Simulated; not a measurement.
Saddle point of C$_{3}$H$_{12}$Si, singlet (C₂H₈Si (C[SiH2]C) + CH₄ → C₃H₁₀Si (C[SiH](C)C) + H₂; bonds formed: Si1–C7, H2–H6; bonds broken: Si1–H2, H6–C7), PBE0-D4/def2-TZVP structure:

```json
{"atom": "Si1", "x (Å)": "-0.2824", "y (Å)": "-0.0967", "z (Å)": "-0.0595"}
{"atom": "H2", "x (Å)": "1.3439", "y (Å)": "-0.0739", "z (Å)": "-0.6919"}
{"atom": "C3", "x (Å)": "-0.1908", "y (Å)": "-1.9619", "z (Å)": "-0.0335"}
{"atom": "C4", "x (Å)": "-0.8292", "y (Å)": "0.8391", "z (Å)": "-1.5803"}
{"atom": "H5", "x (Å)": "-1.4311", "y (Å)": "0.1715", "z (Å)": "0.9008"}
{"atom": "H6", "x (Å)": "1.2324", "y (Å)": "0.4490", "z (Å)": "0.3040"}
{"atom": "C7", "x (Å)": "0.8334", "y (Å)": "1.0045", "z (Å)": "1.4774"}
{"atom": "H8", "x (Å)": "0.2649", "y (Å)": "-2.3595", "z (Å)": "-0.9417"}
{"atom": "H9", "x (Å)": "0.4117", "y (Å)": "-2.2928", "z (Å)": "0.8174"}
{"atom": "H10", "x (Å)": "-1.1942", "y (Å)": "-2.3790", "z (Å)": "0.0916"}
{"atom": "H11", "x (Å)": "-0.5361", "y (Å)": "1.8896", "z (Å)": "-1.4961"}
{"atom": "H12", "x (Å)": "-0.3775", "y (Å)": "0.4373", "z (Å)": "-2.4884"}
{"atom": "H13", "x (Å)": "-1.9193", "y (Å)": "0.8069", "z (Å)": "-1.6622"}
{"atom": "H14", "x (Å)": "1.8878", "y (Å)": "1.2972", "z (Å)": "1.5761"}
{"atom": "H15", "x (Å)": "0.5671", "y (Å)": "0.3644", "z (Å)": "2.3181"}
{"atom": "H16", "x (Å)": "0.2192", "y (Å)": "1.9044", "z (Å)": "1.4684"}
```

Energies are electronic, without zero-point energy. Barriers and step energies count from the start structure reached by relaxing down the imaginary mode; all methods use the PBE0-D4 structures, on which another method's saddle can fall below an end. Basis: def2-TZVPP, with def2-QZVPP for the basis limit; cores frozen in the correlated methods. B3LYP uses VWN-RPA correlation. Extrapolation: Hartree–Fock as exp(−7.88 √X), correlation as X^−2.97.

```json
{"method": "SPW92", "barrier (kJ/mol)": "247.4", "step energy (kJ/mol)": "22.9"}
{"method": "PBE-D4", "barrier (kJ/mol)": "283.5", "step energy (kJ/mol)": "23.8"}
{"method": "BLYP-D4", "barrier (kJ/mol)": "309.6", "step energy (kJ/mol)": "26.4"}
{"method": "r2SCAN-D4", "barrier (kJ/mol)": "?", "step energy (kJ/mol)": "25.0"}
{"method": "B97M-V", "barrier (kJ/mol)": "306.0", "step energy (kJ/mol)": "31.5"}
{"method": "PBE0-D4", "barrier (kJ/mol)": "301.5", "step energy (kJ/mol)": "26.2"}
{"method": "B3LYP-D4", "barrier (kJ/mol)": "322.5", "step energy (kJ/mol)": "28.9"}
{"method": "r2SCAN0-D4", "barrier (kJ/mol)": "?", "step energy (kJ/mol)": "26.8"}
{"method": "BHLYP-D4", "barrier (kJ/mol)": "344.9", "step energy (kJ/mol)": "32.7"}
{"method": "CAM-B3LYP-D4", "barrier (kJ/mol)": "330.4", "step energy (kJ/mol)": "31.0"}
{"method": "wB97X-V", "barrier (kJ/mol)": "326.9", "step energy (kJ/mol)": "27.8"}
{"method": "wB97M-V", "barrier (kJ/mol)": "319.8", "step energy (kJ/mol)": "25.3"}
{"method": "B2PLYP", "barrier (kJ/mol)": "?", "step energy (kJ/mol)": "32.4"}
{"method": "PBE-QIDH", "barrier (kJ/mol)": "319.2", "step energy (kJ/mol)": "27.6"}
{"method": "RPA on PBE", "barrier (kJ/mol)": "331.1", "step energy (kJ/mol)": "29.2"}
{"method": "HF", "barrier (kJ/mol)": "410.5", "step energy (kJ/mol)": "48.7"}
{"method": "MP2", "barrier (kJ/mol)": "323.5", "step energy (kJ/mol)": "22.5"}
{"method": "CCSD", "barrier (kJ/mol)": "341.8", "step energy (kJ/mol)": "31.4"}
{"method": "CCSD(T)", "barrier (kJ/mol)": "329.4", "step energy (kJ/mol)": "27.7"}
```

Question: Fill in the withheld barriers. (To be estimated.)

Answer: The calculation gives: r2SCAN0-D4 311.3; B2PLYP 333.2; r2SCAN-D4 298.8 kJ/mol. Each is the energy of the saddle less that of the start structure, by the same method.

For comparison, the barrier by CCSD(T) at an estimated basis limit (MP2 extrapolated from triple and quadruple zeta, plus CCSD(T) − MP2 in triple zeta) is 324.6 kJ/mol.

T1 diagnostic: at most 0.011.

For scale, one of the runs: CCSD(T)/def2-TZVPP, 303 basis functions, launched by `dft run in.yaml --threads 8 --pin off --events-out ev --progress --plain --max-ram 19148MiB`. Time: 2.4 min of wall clock on 8 CPU threads of an Arm Neoverse V1; the host was shared. Peak host memory: 11 GiB.
